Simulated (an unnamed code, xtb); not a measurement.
One start relaxed at several levels (xtb for GFN2-xTB, else the unnamed code in def2-TZVP; the unnamed code runs restricted): H8O3Si3 (intended: SMILES O[SiH2]O[SiH2]O[SiH3]), H14 moved onto O1.

```xyz
14

O     -1.7865     1.5637    -1.2934
Si    -0.0761     1.5616    -1.4496
O      0.5236    -0.0497    -1.3529
Si     0.3380    -0.5371     0.2872
O      0.9046    -2.1525     0.4561
Si     0.6827    -2.5599     2.1127
H     -2.1043     0.9701    -2.0196
H      0.5225     2.4132    -0.4080
H      0.2841     2.1245    -2.7592
H     -1.0853    -0.4724     0.6639
H      1.1244     0.3545     1.1580
H      1.4675    -1.6576     2.9711
H      1.1486    -3.9366     2.3344
H     -1.9437     2.3785    -0.7003
```
Charge 0, spin multiplicity 1.

Bonds are judged by distance (1.2 times the sum of covalent radii, 1.32 for bridging hydrogen, 1.5 where pieces are held stiffly; atoms across a flat four-ring of two O, N, S or halogen bridges, and doubly bridged s-block atoms, are not joined).

```
level                                                    first stationary point  lowering from it (kcal/mol)                                                                         final structure  point group  O–Si bonds (Å)  Si–Si bonds (Å)  O–H bonds (Å)  lowest mode (cm⁻¹)  rough cost (core-s, shared machine)
--------  ---------------------------------------------------------------------  ---------------------------  --------------------------------------------------------------------------------------  -----------  --------------  ---------------  -------------  ------------------  -----------------------------------
GFN2-xTB   very flat minimum (lowest mode 5 cm⁻¹; its symmetry is not resolved)                          0.0                                                                              the intended structure (one H left on O1)           C1  1.614 to 1.625                -          0.954                   5                                    -
PBE                                         minimum of the loosely bound pieces                          0.0  complex of H6O3Si3 + H2 (closest contact O···H 2.8 Å), O[SiH2]O[Si@@H]1O[SiH2]1.[H][H]           C1  1.642 to 1.734            2.207          0.970                  24                                 1000
PBE0      very flat minimum (lowest mode 16 cm⁻¹; its symmetry is not resolved)                          0.0  complex of H6O3Si3 + H2 (closest contact H···H 2.2 Å), O[SiH2]O[Si@@H]1O[SiH2]1.[H][H]           C1  1.617 to 1.709            2.190          0.959                  16                                 3000
```

GFN2-xTB: Another start of this set ends 0.39 kcal/mol lower at this level (same bonds; that end against this one: another conformation, O–Si–O–Si torsions 0/10/32° against 5/11/168°; C1).
PBE: Another start of this set ends 47.7 kcal/mol lower at this level (the intended structure, SMILES O[SiH2]O[SiH2]O[SiH3]; C1).
PBE, PBE0: Distances between the pieces and their soft modes are only loosely converged.
PBE0: Another start of this set ends 53.8 kcal/mol lower at this level (the intended structure, SMILES O[SiH2]O[SiH2]O[SiH3]; C1).
